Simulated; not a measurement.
Reaction (ligand exchange at the Si–O bond): `OB(Cl)O[SiH3]` + `C[SiH](O)S` → `C[SiH](S)O[SiH3]` + `OB(O)Cl`

Isolated molecules relaxed with PBE0-D4/def2-TZVP; ΔE leaves out vibrations. CBS: MP2 limit from def2 TZ/QZ plus the TZ coupled-cluster correction, frozen cores. Functionals use def2-TZVPP. B3LYP here is the variant with VWN-RPA as its local correlation; programs differ in this. Each species was taken in one conformer, which may not be the lowest.

```tsv
level	ΔE (kJ/mol)
B3LYP	-11.3
SCS-MP2/def2-TZVPP	-14.7
```

Q: What does CCSD(T)/CBS give? (Best estimate.)

A: The calculation gave: -14.6 kJ/mol. The listed levels differ from it by 3.3, -0.1 kJ/mol.

Largest T1 diagnostic among the species: 0.012.

The D4 term adds −4.5 kJ/mol with B3LYP and −2.7 kJ/mol with PBE0; it sums over pairs of atoms, weighted by their polarisabilities, and B3LYP, whose exchange is more repulsive, gets the larger term.

CCSD(T)/CBS has its own doubt, a few kJ/mol and more with outer-core shells, so smaller differences from it don't rank the levels.

Wall times of runs on species here (6 to 13 atoms): PBE0-D4/def2-TZVPP single point (4 runs), 1.9 to 10 s each; PBE0-D4/def2-TZVP vibrational analysis (3 runs), 87 s to 4 min each. They ran on 2 to 4 threads of various Arm Neoverse and Intel Xeon processors (where recorded). Some hosts were shared, and the program was a development build.
